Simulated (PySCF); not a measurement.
Screening by computed properties: pick the candidate that meets the target.

Species are written as SMILES; each is one conformer at its optimised geometry, gas phase (atoms past krypton carry core potentials, spin–orbit coupling is left out); the electronic structure was computed with PySCF and density fitting.

The conformers computed, where there is a choice (atom-mapped SMILES and torsion angles):
- `[F:1][C:2]([F:3])=[C:4]([F:5])[P@@H:6](=[S:7])[CH2:8][CH2:9][PH2:10]`: C2–C4–P6–S7 -58°, C4–P6–C8–C9 -178°, P6–C8–C9–P10 -66°, H–P10–C9–C8 -85°, H–P10–C9–C8 180°
- `[CH3:1][C:2]#[N+:3][GaH2-:4]/[CH:5]=[N:6]/[CH3:7]`: C2–N3–Ga4–C5 2°, N3–Ga4–C5–N6 -2°
- `[CH2:1]=[C:2]([CH3:3])[SiH2:4][SeH:5]`: C1–C2–Si4–Se5 5°, H–Se5–Si4–C2 70°

Task: Wanted: lowest singlet excitation below 5 eV (TDDFT CAM-B3LYP/def2-SVPD) and lowest triplet excitation (Tamm–Dancoff) below 3.4 eV (TDA CAM-B3LYP/def2-SVPD), at PBE0-D3(BJ)/def2-SVP geometries. Which candidate meets both?
A. `C=C(C)[SiH2][SeH]`
B. `[GaH2-]([N+]#CC)/[CH]=N/C`
C. `[O+]#[C-]->[Mo]12(<-[C-]#[O+])(<-[C-]#[O+])<-[NH]3CC[NH]->1CC[NH]->2CC3`
D. `FC(F)=C(F)[P@@H](=S)CCP`

Result: C. Computed values:
```
                                                                species  lowest singlet excitation  lowest triplet excitation (Tamm–Dancoff)
[O+]#[C-]->[Mo]12(<-[C-]#[O+])(<-[C-]#[O+])<-[NH]3CC[NH]->1CC[NH]->2CC3                    3.30 eV                                   2.99 eV
                                              [GaH2-]([N+]#CC)/[CH]=N/C                    4.56 eV                                   3.82 eV
                                                FC(F)=C(F)[P@@H](=S)CCP                    5.18 eV                                   4.05 eV
                                                      C=C(C)[SiH2][SeH]                    5.37 eV                                   4.17 eV
```

Task: Wanted: static isotropic polarisability between 100 au and 130 au (CAM-B3LYP/def2-SVPD) and HOMO–LUMO gap above 6.5 eV (CAM-B3LYP/def2-SVPD), at PBE0-D3(BJ)/def2-SVP geometries. Which candidate meets both?
A. `C=C(C)[SiH2][SeH]`
B. `FC(F)=C(F)[P@@H](=S)CCP`
C. `[O+]#[C-]->[Mo]12(<-[C-]#[O+])(<-[C-]#[O+])<-[NH]3CC[NH]->1CC[NH]->2CC3`
D. `C[S](C)->[Cu]1[O]C(=CC(=[O]->1)C(F)(F)F)C(F)(F)F`

Result: B. Computed values:
| species | static isotropic polarisability | HOMO–LUMO gap |
| --- | --- | --- |
| C=C(C)[SiH2][SeH] | 93.0 au | 8.89 eV |
| FC(F)=C(F)[P@@H](=S)CCP | 122.6 au | 8.32 eV |
| C[S](C)->[Cu]1[O]C(=CC(=[O]->1)C(F)(F)F)C(F)(F)F | 138.3 au | 6.92 eV |
| [O+]#[C-]->[Mo]12(<-[C-]#[O+])(<-[C-]#[O+])<-[NH]3CC[NH]->1CC[NH]->2CC3 | 175.9 au | 6.16 eV |

Timing: 5 timed runs behind this (TDDFT CAM-B3LYP/def2-SVPD; inputs of 13 to 31 atoms) took 1.8 to 14 min of wall time each (median 5.3 min), on 1 to 2 threads of various Arm Neoverse and Intel Xeon processors. The hosts were shared with other jobs, which can slow a run.
